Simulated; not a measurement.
Input (CCSDT/def2-SVP):

Input:
```yaml
crystal:
  periodic: [false, false, false]
  atoms:
    - {symbol: Pr, position_ang: [0.00000000, 0.00000000, 0.00000000]}
basis:
  gaussian:
    orbitals: def2-SVP
magnetization: {spin_polarized: true, initial_magnetization: 3}
correlation: {method: ccsdt, electrons: outside_noble_gas}
scf: {lower_state_search: full}
```

Output:

```
Functional definition: HF
integrals: 0.13 GiB planned
834 factors; integrals over basis functions are off by at most 2.8e-8 eV
mean field: 0.25 GiB planned
mean field evaluation 1: about -13958.9432 eV, gradient 1.0e2 eV
mean field evaluation 2: about -13961.0868 eV, gradient 9.9e1 eV
mean field evaluation 4: about -13937.4364 eV, gradient 1.7e2 eV
mean field evaluation 8: about -14004.8445 eV, gradient 5.1e1 eV
mean field evaluation 16: about -14022.1667 eV, gradient 2.2e0 eV
mean field evaluation 32: about -14022.2849 eV, gradient 1.1e-1 eV
mean field evaluation 64: about -14022.4744 eV, gradient 1.5e-3 eV
mean field evaluation 96: about -14022.2252 eV, gradient 6.2e-1 eV
mean field evaluation 128: about -14022.0589 eV, gradient 6.6e-1 eV
mean field evaluation 160: about -13982.4490 eV, gradient 3.0e1 eV
mean field evaluation 192: about -14022.4490 eV, gradient 7.4e-2 eV
mean field evaluation 224: about -14022.2306 eV, gradient 2.8e0 eV
mean field evaluation 256: about -14010.5850 eV, gradient 4.9e1 eV
mean field evaluation 288: about -14019.0376 eV, gradient 5.0e0 eV
mean field evaluation 320: about -14019.5420 eV, gradient 2.8e-6 eV
mean field evaluation 352: about -14022.4584 eV, gradient 5.4e-1 eV
mean field evaluation 384: about -14022.4744 eV, gradient 4.5e-5 eV
mean field evaluation 416: about -14022.4718 eV, gradient 1.8e-2 eV
mean field evaluation 448: about -14019.7630 eV, gradient 8.5e-1 eV
mean field evaluation 480: about -14022.2005 eV, gradient 3.2e0 eV
mean field evaluation 512: about -14022.4742 eV, gradient 1.2e-1 eV
mean field evaluation 544: about -14022.4740 eV, gradient 3.9e-2 eV
mean field evaluation 576: about -14022.4156 eV, gradient 4.2e-1 eV
mean field evaluation 608: about -14016.8846 eV, gradient 3.5e0 eV
mean field evaluation 640: about -14022.4744 eV, gradient 7.1e-3 eV
mean field evaluation 672: about -14022.4744 eV, gradient 2.9e-2 eV
mean field evaluation 704: about -14022.3424 eV, gradient 7.5e-1 eV
mean field evaluation 736: about -13984.8220 eV, gradient 9.3e1 eV
mean field evaluation 768: about -14003.6459 eV, gradient 1.8e1 eV
mean field evaluation 800: about -14022.2356 eV, gradient 2.9e0 eV
mean field evaluation 832: about -14022.0642 eV, gradient 1.4e-6 eV
mean field evaluation 864: about -14022.2849 eV, gradient 1.4e-3 eV
mean field evaluation 896: about -14022.3386 eV, gradient 1.0e0 eV
mean field evaluation 928: about -14022.0642 eV, gradient 9.0e-7 eV
mean field evaluation 960: about -14022.0642 eV, gradient 8.6e-3 eV
mean field evaluation 992: about -14019.4911 eV, gradient 3.3e-1 eV
mean field evaluation 1024: about -14022.4744 eV, gradient 1.2e-3 eV
mean field evaluation 1056: about -14020.0016 eV, gradient 3.0e0 eV
mean field evaluation 1088: about -14015.1721 eV, gradient 4.8e0 eV
mean field evaluation 1120: about -14022.3781 eV, gradient 2.4e-1 eV
mean field evaluation 1152: about -14022.4455 eV, gradient 3.3e-1 eV
mean field evaluation 1184: about -14022.4379 eV, gradient 1.7e-1 eV
mean field evaluation 1216: about -14022.2927 eV, gradient 3.8e-1 eV
mean field evaluation 1248: about -14022.2760 eV, gradient 3.9e-1 eV
mean field evaluation 1280: about -14021.7608 eV, gradient 2.6e-1 eV
mean field evaluation 1312: about -14021.7783 eV, gradient 2.7e-3 eV
mean field evaluation 1344: about -14022.2240 eV, gradient 2.7e-1 eV
mean field evaluation 1376: about -14021.2631 eV, gradient 6.0e-1 eV
mean field evaluation 1408: about -14021.5013 eV, gradient 2.7e0 eV
mean field evaluation 1440: about -14021.2898 eV, gradient 4.6e-1 eV
mean field evaluation 1472: about -14021.4242 eV, gradient 1.7e-1 eV
[...]
cycle   6  -1.24290406 eV  change   -8.9e-3 eV  update   9.5e-3
cycle   7  -1.26297058 eV  change   -2.0e-2 eV  update   8.1e-3
cycle   8  -1.28150462 eV  change   -1.9e-2 eV  update   6.6e-3
cycle   9  -1.29031566 eV  change   -8.8e-3 eV  update   5.9e-3
cycle  10  -1.30779385 eV  change   -1.7e-2 eV  update   5.3e-3
cycle  11  -1.32505093 eV  change   -1.7e-2 eV  update   4.8e-3
cycle  12  -1.34377904 eV  change   -1.9e-2 eV  update   4.2e-3
cycle  13  -1.36004253 eV  change   -1.6e-2 eV  update   3.6e-3
cycle  14  -1.36713404 eV  change   -7.1e-3 eV  update   3.1e-3
cycle  15  -1.37753392 eV  change   -1.0e-2 eV  update   2.8e-3
cycle  16  -1.38375790 eV  change   -6.2e-3 eV  update   2.5e-3
cycle  17  -1.38727309 eV  change   -3.5e-3 eV  update   2.3e-3
cycle  18  -1.38894041 eV  change   -1.7e-3 eV  update   2.0e-3
cycle  19  -1.39233261 eV  change   -3.4e-3 eV  update   1.9e-3
cycle  20  -1.39757092 eV  change   -5.2e-3 eV  update   1.7e-3
cycle  21  -1.40204710 eV  change   -4.5e-3 eV  update   1.5e-3
cycle  22  -1.40378691 eV  change   -1.7e-3 eV  update   1.3e-3
cycle  23  -1.40525059 eV  change   -1.5e-3 eV  update   1.2e-3
cycle  24  -1.40643299 eV  change   -1.2e-3 eV  update   1.1e-3
cycle  25  -1.40813462 eV  change   -1.7e-3 eV  update   1.0e-3
cycle  26  -1.41086309 eV  change   -2.7e-3 eV  update   9.1e-4
cycle  27  -1.41214294 eV  change   -1.3e-3 eV  update   8.0e-4
cycle  28  -1.41279858 eV  change   -6.6e-4 eV  update   7.4e-4
cycle  29  -1.41308628 eV  change   -2.9e-4 eV  update   6.9e-4
cycle  30  -1.41328744 eV  change   -2.0e-4 eV  update   5.8e-4
cycle  31  -1.41320412 eV  change    8.3e-5 eV  update   4.9e-4
cycle  32  -1.41306428 eV  change    1.4e-4 eV  update   4.3e-4
cycle  33  -1.41260468 eV  change    4.6e-4 eV  update   3.8e-4
cycle  34  -1.41243886 eV  change    1.7e-4 eV  update   3.3e-4
cycle  35  -1.41233498 eV  change    1.0e-4 eV  update   3.1e-4
cycle  36  -1.41228680 eV  change    4.8e-5 eV  update   2.9e-4
cycle  37  -1.41224632 eV  change    4.0e-5 eV  update   2.7e-4
cycle  38  -1.41210180 eV  change    1.4e-4 eV  update   2.5e-4
cycle  39  -1.41209324 eV  change    8.6e-6 eV  update   2.4e-4
cycle  40  -1.41214448 eV  change   -5.1e-5 eV  update   2.3e-4
cycle  41  -1.41222548 eV  change   -8.1e-5 eV  update   2.2e-4
cycle  42  -1.41231358 eV  change   -8.8e-5 eV  update   2.0e-4
cycle  43  -1.41239473 eV  change   -8.1e-5 eV  update   1.8e-4
cycle  44  -1.41246485 eV  change   -7.0e-5 eV  update   1.6e-4
cycle  45  -1.41256532 eV  change   -1.0e-4 eV  update   1.5e-4
cycle  46  -1.41262049 eV  change   -5.5e-5 eV  update   1.4e-4
cycle  47  -1.41263140 eV  change   -1.1e-5 eV  update   1.3e-4
cycle  48  -1.41258515 eV  change    4.6e-5 eV  update   1.2e-4
cycle  49  -1.41253152 eV  change    5.4e-5 eV  update   1.1e-4
cycle  50  -1.41256027 eV  change   -2.9e-5 eV  update   1.0e-4
cycle  51  -1.41259202 eV  change   -3.2e-5 eV  update   9.5e-5
cycle  52  -1.41260971 eV  change   -1.8e-5 eV  update   8.8e-5
cycle  53  -1.41262157 eV  change   -1.2e-5 eV  update   8.2e-5
cycle  54  -1.41262481 eV  change   -3.2e-6 eV  update   8.0e-5
cycle  55  -1.41265185 eV  change   -2.7e-5 eV  update   7.7e-5
cycle  56  -1.41267267 eV  change   -2.1e-5 eV  update   7.3e-5
cycle  57  -1.41266549 eV  change    7.2e-6 eV  update   6.7e-5
cycle  58  -1.41262980 eV  change    3.6e-5 eV  update   6.4e-5
cycle  59  -1.41261630 eV  change    1.4e-5 eV  update   6.1e-5
cycle  60  -1.41263856 eV  change   -2.2e-5 eV  update   5.7e-5
cycle  61  -1.41266923 eV  change   -3.1e-5 eV  update   5.1e-5
cycle  62  -1.41269365 eV  change   -2.4e-5 eV  update   4.6e-5
cycle  63  -1.41270473 eV  change   -1.1e-5 eV  update   4.1e-5
cycle  64  -1.41270696 eV  change   -2.2e-6 eV  update   3.9e-5
cycle  65  -1.41272058 eV  change   -1.4e-5 eV  update   3.7e-5
cycle  66  -1.41272507 eV  change   -4.5e-6 eV  update   3.1e-5
cycle  67  -1.41271640 eV  change    8.7e-6 eV  update   2.8e-5
cycle  68  -1.41269677 eV  change    2.0e-5 eV  update   2.6e-5
cycle  69  -1.41269166 eV  change    5.1e-6 eV  update   2.4e-5
cycle  70  -1.41269614 eV  change   -4.5e-6 eV  update   2.2e-5
cycle  71  -1.41270402 eV  change   -7.9e-6 eV  update   2.1e-5
cycle  72  -1.41270889 eV  change   -4.9e-6 eV  update   1.9e-5
cycle  73  -1.41271063 eV  change   -1.7e-6 eV  update   1.8e-5
cycle  74  -1.41271214 eV  change   -1.5e-6 eV  update   1.8e-5
cycle  75  -1.41271349 eV  change   -1.4e-6 eV  update   1.7e-5
cycle  76  -1.41271158 eV  change    1.9e-6 eV  update   1.5e-5
cycle  77  -1.41270463 eV  change    7.0e-6 eV  update   1.5e-5
cycle  78  -1.41269015 eV  change    1.4e-5 eV  update   1.4e-5
cycle  79  -1.41268651 eV  change    3.6e-6 eV  update   1.2e-5
cycle  80  -1.41269007 eV  change   -3.6e-6 eV  update   1.1e-5
cycle  81  -1.41269451 eV  change   -4.4e-6 eV  update   9.0e-6
cycle  82  -1.41269737 eV  change   -2.9e-6 eV  update   7.7e-6
cycle  83  -1.41269811 eV  change   -7.4e-7 eV  update   6.6e-6
cycle  84  -1.41269830 eV  change   -1.9e-7 eV  update   5.9e-6
cycle  85  -1.41269858 eV  change   -2.7e-7 eV  update   5.3e-6
cycle  86  -1.41269901 eV  change   -4.3e-7 eV  update   4.7e-6
cycle  87  -1.41269861 eV  change    4.1e-7 eV  update   4.1e-6
cycle  88  -1.41269764 eV  change    9.7e-7 eV  update   3.7e-6
cycle  89  -1.41269660 eV  change    1.0e-6 eV  update   3.2e-6
cycle  90  -1.41269684 eV  change   -2.4e-7 eV  update   2.9e-6
cycle  91  -1.41269885 eV  change   -2.0e-6 eV  update   2.5e-6
cycle  92  -1.41270082 eV  change   -2.0e-6 eV  update   2.1e-6
cycle  93  -1.41270168 eV  change   -8.6e-7 eV  update   1.9e-6
cycle  94  -1.41270217 eV  change   -4.9e-7 eV  update   1.8e-6
cycle  95  -1.41270237 eV  change   -2.0e-7 eV  update   1.6e-6
cycle  96  -1.41270236 eV  change    9.3e-9 eV  update   1.6e-6
coupled cluster: 0.45 GiB planned
cycle   1  -1.41270183 eV  update   1.2e-6
cycle   2  -1.41270204 eV  change   -2.1e-7 eV  update   1.2e-6
cycle   3  -1.41270232 eV  change   -2.8e-7 eV  update   1.1e-6
cycle   4  -1.41270208 eV  change    2.4e-7 eV  update   1.0e-6
cycle   5  -1.41270178 eV  change    3.0e-7 eV  update   8.9e-7
cycle   6  -1.41270154 eV  change    2.3e-7 eV  update   8.2e-7
cycle   7  -1.41270170 eV  change   -1.5e-7 eV  update   6.9e-7
cycle   8  -1.41270197 eV  change   -2.7e-7 eV  update   6.0e-7
cycle   9  -1.41270275 eV  change   -7.9e-7 eV  update   5.8e-7
cycle  10  -1.41270355 eV  change   -8.0e-7 eV  update   5.0e-7
cycle  11  -1.41270396 eV  change   -4.1e-7 eV  update   4.4e-7
cycle  12  -1.41270428 eV  change   -3.2e-7 eV  update   3.9e-7
cycle  13  -1.41270448 eV  change   -2.0e-7 eV  update   3.4e-7
cycle  14  -1.41270465 eV  change   -1.7e-7 eV  update   3.1e-7
cycle  15  -1.41270475 eV  change   -9.6e-8 eV  update   3.0e-7
cycle  16  -1.41270485 eV  change   -1.0e-7 eV  update   2.8e-7
cycle  17  -1.41270500 eV  change   -1.5e-7 eV  update   2.6e-7
cycle  18  -1.41270519 eV  change   -2.0e-7 eV  update   2.4e-7
cycle  19  -1.41270569 eV  change   -4.9e-7 eV  update   2.3e-7
coupled cluster: 0.45 GiB planned
Total energy: -14023.88712669 eV, -515.3683461737 hartree
```

The determinant is spin-contaminated: <S^2> is 4.03 against 3.75 for a pure state.
